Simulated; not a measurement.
The numbers below are computed, except where a source is named.
Sr, configuration [Kr] 5s2 (the NIST ground configuration). Code: a radial shooting solver on a logarithmic mesh with Libxc functionals. Model: scalar-relativistic Kohn-Sham, exchange-only r2SCAN, spin-polarised, spherical densities, finite nucleus; meta-GGA in the generalised Kohn-Sham scheme; Fermi nuclear charge, rms radius 4.224 fm.

Local quantities along the radius. ELF = 1/(1 + alpha^2) is the electron localisation function; alpha = (tau - tau_W)/tau_unif compares the Pauli kinetic energy density with that of the uniform gas (summed over spins); s = |grad rho|/(2 (3 pi^2)^(1/3) rho^(4/3)) is the reduced gradient. tau is taken from the large components.

| r (bohr) | ELF | alpha | s |
|---|---|---|---|
| 0.00239 | 1.000 | 0.02098 | 0.5185 |
| 0.002783 | 1.000 | 0.02153 | 0.5034 |
| 0.003214 | 1.000 | 0.02226 | 0.4923 |
| 0.003741 | 0.999 | 0.02328 | 0.4837 |
| 0.00432 | 0.999 | 0.02455 | 0.4783 |
| 0.00503 | 0.999 | 0.02629 | 0.4755 |
| 0.005809 | 0.999 | 0.02841 | 0.4754 |
| 0.006762 | 0.999 | 0.03133 | 0.4783 |
| 0.00781 | 0.999 | 0.03494 | 0.4837 |
| 0.009092 | 0.998 | 0.03999 | 0.4927 |
| 0.0105 | 0.998 | 0.04644 | 0.5044 |
| 0.01222 | 0.997 | 0.05580 | 0.5206 |
| 0.01412 | 0.995 | 0.06827 | 0.5401 |
| 0.01643 | 0.992 | 0.08730 | 0.5654 |
| 0.01898 | 0.987 | 0.1141 | 0.5942 |
| 0.0221 | 0.976 | 0.1575 | 0.6297 |
| 0.02552 | 0.953 | 0.2222 | 0.6671 |
| 0.02971 | 0.901 | 0.3321 | 0.7073 |
| 0.03458 | 0.794 | 0.5100 | 0.7397 |
| 0.03994 | 0.630 | 0.7660 | 0.7483 |
| 0.0465 | 0.444 | 1.120 | 0.7110 |
| 0.0537 | 0.329 | 1.428 | 0.6163 |
| 0.06251 | 0.303 | 1.517 | 0.4731 |
| 0.07219 | 0.366 | 1.316 | 0.3525 |
| 0.08405 | 0.509 | 0.9824 | 0.2907 |
| 0.09706 | 0.655 | 0.7263 | 0.2979 |
| 0.113 | 0.754 | 0.5718 | 0.3527 |
| 0.1305 | 0.782 | 0.5277 | 0.4301 |
| 0.1519 | 0.737 | 0.5968 | 0.5228 |
| 0.1755 | 0.596 | 0.8227 | 0.5956 |
| 0.2043 | 0.379 | 1.281 | 0.5944 |
| 0.2359 | 0.264 | 1.668 | 0.4622 |
| 0.2746 | 0.312 | 1.486 | 0.2727 |
| 0.3171 | 0.494 | 1.011 | 0.2029 |
| 0.3692 | 0.683 | 0.6808 | 0.2494 |
| 0.4264 | 0.768 | 0.5504 | 0.3480 |
| 0.4964 | 0.774 | 0.5399 | 0.4812 |
| 0.5733 | 0.704 | 0.6484 | 0.6310 |
| 0.6674 | 0.511 | 0.9783 | 0.7910 |
| 0.7769 | 0.268 | 1.654 | 0.8408 |
| 0.8973 | 0.194 | 2.040 | 0.6605 |
| 1.045 | 0.342 | 1.386 | 0.4397 |
| 1.206 | 0.646 | 0.7400 | 0.4238 |
| 1.404 | 0.809 | 0.4855 | 0.5494 |
| 1.622 | 0.824 | 0.4624 | 0.7390 |
| 1.888 | 0.728 | 0.6108 | 0.9985 |
| 2.181 | 0.471 | 1.059 | 1.280 |
| 2.539 | 0.157 | 2.320 | 1.443 |
| 2.932 | 0.079 | 3.422 | 1.204 |
| 3.413 | 0.186 | 2.093 | 0.8240 |
| 3.942 | 0.714 | 0.6334 | 0.7805 |
| 4.589 | 0.953 | 0.2216 | 0.9951 |
| 5.3 | 0.994 | 0.07853 | 1.350 |
| 6.169 | 0.999 | 0.02533 | 1.923 |
| 7.125 | 1.000 | 0.008658 | 2.787 |
| 8.295 | 1.000 | 0.002826 | 4.332 |
| 9.579 | 1.000 | 0.001013 | 6.971 |
| 11.15 | 1.000 | 0.0003771 | 12.37 |
| 12.88 | 1.000 | 0.0001775 | 23.02 |
| 14.99 | 1.000 | 0.00008986 | 48.65 |

On this mesh the ELF has minima near r = 0.063, 0.24, 0.90, 2.9 bohr, which separate the shells, and maxima near 0.13 (0.78), 0.50 (0.77), 1.6 (0.82).

Cost: the run behind this took 0.16 s of wall time on one thread of AMD EPYC 7R43. The host was shared with other jobs, which can slow a run.
